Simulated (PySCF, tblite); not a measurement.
Compound: C5H15N3Si.
Cartesian coordinates in Å at the GFN2-xTB level; atoms count from 1:
```
atom  x, y, z in Å
C1    -2.415    0.547   -0.669
C2    -1.345   -0.384   -0.131
N3    -0.192   -0.459   -0.963
Si4    1.390    0.110   -0.614
C5     1.325    1.867    0.113
N6     2.178   -0.867    0.586
N7     2.181   -0.050   -2.157
C8    -1.782   -1.625    0.601
C9    -1.163   -0.481    1.351
H10   -2.742    0.217   -1.654
H11   -2.010    1.554   -0.762
H12   -3.276    0.574   -0.006
H13   -0.337   -1.003   -1.798
H14    0.898    2.567   -0.600
H15    0.714    1.898    1.008
H16    2.313    2.231    0.375
H17    2.261   -1.853    0.394
H18    3.038   -0.531    0.987
H19    1.762    0.418   -2.945
H20    3.175    0.110   -2.174
H21   -2.838   -1.814    0.720
H22   -1.186   -2.515    0.474
H23   -0.160   -0.614    1.722
H24   -1.798    0.122    1.983
```

Method: PBE0/pcSseg-1 in PySCF (dipole) on a GFN2-xTB geometry, gas phase.

Take the most abundant isotopes and a rigid rotor. The values belong to one conformer with, in the numbering `[CH3:1][C:2]1([NH:3][Si:4]([CH3:5])([NH2:6])[NH2:7])[CH2:8][CH2:9]1`, C1–C2–N3–Si4 112°, C2–N3–Si4–C5 -46°, N3–Si4–N6–H 56° and -169°, N3–Si4–N7–H 56° and -172°.

(1) What are A, B and C (MHz)?

(2) Classify the top.

(3) What does the inertial defect say?

(4) Which lines would a microwave search look for?

Results:

(1) Ia = 242.59, Ib = 550.13, Ic = 585.66 u·Å²; 505379 MHz·u·Å²/I gives A = 2083, B = 918.7, C = 862.9 MHz.

(2) A near-prolate asymmetric top: κ = (2 × 918.7 − 2083 − 862.9)/(2083 − 862.9) = -0.91.

(3) Not planar: Δ = Ic − Ia − Ib = -207.06 u·Å². For a rigid frame Δ = −2 Σ m c², so Σ m c² = 103.53 u·Å² lies off the ab plane: 28.40 from hydrogen and 75.13 from heavier atoms. The atom farthest from that plane is 2.38 Å away.

(4) The dipole components are |μa| = 1.38 D, |μb| = 0.40 D, |μc| = 0.23 D. Intensities carry the squares of the components, which stand as 1.00 : 0.09 : 0.03 (a : b : c). Some lines, for components of 0.1 D or more:

```
type  branch         J(Ka,Kc)    MHz  lower level (cm⁻¹)
   b       Q  1(1,0) ← 1(0,1)   1220               0.059
   c       R  1(1,0) ← 0(0,0)   3002               0.000
   b       Q  3(2,1) ← 3(1,2)   3421               0.402
   b       Q  2(2,1) ← 2(1,2)   3661               0.215
   a       R  3(1,3) ← 2(1,2)   5260               0.215
   b       Q  4(4,1) ← 4(3,2)   8344               0.952
   b       R  3(2,2) ← 2(1,1)   8839               0.221
   a       R  5(2,4) ← 4(2,3)   8904               0.753
   a       R  5(4,1) ← 4(4,0)   8912               1.231
   a       R  5(3,2) ← 4(3,1)   8915               0.952
   b       R  3(2,1) ← 2(1,2)   9016               0.215
   c       R  3(3,0) ← 2(2,0)  11307               0.337
   c       R  5(2,3) ← 4(1,3)  12274               0.643
   b       R  4(3,1) ← 3(2,2)  13094               0.516
   c       R  4(4,1) ← 3(3,1)  15474               0.715
```

Its GFN2-xTB frequencies are all real (lowest 32 cm⁻¹). These are rigid-rotor constants of the computed structure; measured ground-state constants (B0) also hold zero-point vibration. A rigid rotor knows nothing of inversion at nitrogen or internal rotation, which can split or shift real lines. Quadrupole hyperfine structure (14N) is left out.

Wall-clock, with 24 atoms in the input: PBE0/pcSseg-1 NMR shielding in PySCF, 98 s, on one thread of Arm Neoverse N1. The hosts were shared with other jobs, which can slow a run.
